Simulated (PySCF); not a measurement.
**A survey of 29Si NMR shifts**

PySCF calculation with PBE0/pcSseg-1 with gauge-including orbitals and geometry from PBE0-D3(BJ)/def2-SVP; no solvent, one computed conformer, non-relativistic, equivalent nuclei averaged.

Shieldings were converted by a linear fit to measured shifts: 29Si (scatter 8.9 ppm rms, 23.9 ppm with the 6 outliers that the fit left out vs TMS, solution or neat liquid). A few per cent of atoms miss by over 2 rms, more outside the fitted compound classes.

Question: Give the 29Si shifts of `O=CN[SiH2]O`, `CCC[SiH2][GeH3]`.

Answer: 
```tsv
compound	environment	δ (ppm)
O=CN[SiH2]O	silicon bonded to N, O, 2 H	-30.1
CCC[SiH2][GeH3]	silicon bonded to C, Ge, 2 H	-63.4
```

Question: Order these by 29Si shift, lowest first.
A. [SeH][SiH2]C1CCC1
B. C[CH2][Ge@H]([CH3])[SiH3]
C. C[CH2][GeH2][CH2][SiH3]

Answer: B (-101.3 ppm, silicon bonded to Ge, 3 H), C (-70.8 ppm, silicon bonded to C, 3 H), A (-31.4 ppm, silicon bonded to C, Se, 2 H).

Relativistic effects, spin–orbit coupling among them, are left out; they matter for the fourth-row atoms present and their neighbours.

Cost: 5 timed runs behind this (PBE0/pcSseg-1 NMR shielding; inputs of 10 to 17 atoms) needed 14 to 44 s of wall time each (median 25 s), on one thread of Arm Neoverse N1 (where recorded). Some hosts were shared with other jobs.
